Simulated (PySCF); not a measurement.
Structure with atom numbers: `[O+:1]#[C:2][CH2:3][B:4]([F:5])[F:6]`. Hydrogens are named by the atom that carries them.

Geometry: PBE0-D3(BJ)/def2-SVP; GIAO absolute shieldings from PySCF 2.14, gas phase, non-relativistic, averaged over equivalent atoms.

At PBE0/pcSseg-1 (112 basis functions, 6.7 s wall time on 1 thread of an Arm Neoverse V1, shared host):
```json
{"atoms": "O1", "σ (ppm)": "-30.7"}
{"atoms": "C2", "σ (ppm)": "23.8"}
{"atoms": "C3", "σ (ppm)": "183.3"}
{"atoms": "B4", "σ (ppm)": "80.4"}
{"atoms": "F5/F6", "σ (ppm)": "215.7"}
{"atoms": "H(C3)", "σ (ppm)": "27.27"}
```

Problem. What do these become at PBE/pcSseg-2?

Solution. 
```
atoms  σ at PBE/pcSseg-2  change
   O1              -30.6    +0.1
   C2               21.7    -2.1
   C3              179.8    -3.5
   B4               74.6    -5.8
F5/F6              194.8   -20.9
H(C3)              27.23   -0.04
```

The largest change is at F5/F6 (fluorine bonded to B). Cost: 244 basis functions, 29 s wall time on 1 thread of an Arm Neoverse V1, shared host.

A carbon bonded to boron is broadened by the quadrupolar boron nucleus and is often missing from a measured spectrum.
